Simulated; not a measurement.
The numbers below are computed, except where a source is named.
Zn IV, 27 electrons, occupied as [Ne] 3s2 3p5.5 3d9 4s0.5 (fractional occupations, a model configuration). Level of theory: Dirac Kohn-Sham, PBE, spin-unpolarised, spherical densities, finite nucleus; open shells fill j = l - 1/2 first; Fermi nuclear charge, rms radius 3.9283 fm (a radial shooting solver on a logarithmic mesh with Libxc functionals).

Spin-orbit splittings of the eigenvalues, e(l+1/2) - e(l-1/2), with zeta = 2 splitting/(2l+1) and mean radii in bohr:

[
 {"shell": "2p", "occ.": "6", "splitting (eV)": "23.89", "zeta (eV)": "15.93", "<r> j=l-1/2": "0.1959", "<r> j=l+1/2": "0.1993"},
 {"shell": "3p", "occ.": "5.5", "splitting (eV)": "3.149", "zeta (eV)": "2.099", "<r> j=l-1/2": "0.6951", "<r> j=l+1/2": "0.7051"},
 {"shell": "3d", "occ.": "9", "splitting (eV)": "0.4106", "zeta (eV)": "0.1642", "<r> j=l-1/2": "0.7966", "<r> j=l+1/2": "0.8010"},
 {"shell": "4p", "occ.": "0", "splitting (eV)": "0.2968", "zeta (eV)": "0.1979", "<r> j=l-1/2": "2.277", "<r> j=l+1/2": "2.300"},
 {"shell": "4d", "occ.": "0", "splitting (eV)": "0.03093", "zeta (eV)": "0.01237", "<r> j=l-1/2": "3.225", "<r> j=l+1/2": "3.232"}
]

The calculation behind this took 0.25 s of wall time on one thread (processor not recorded).
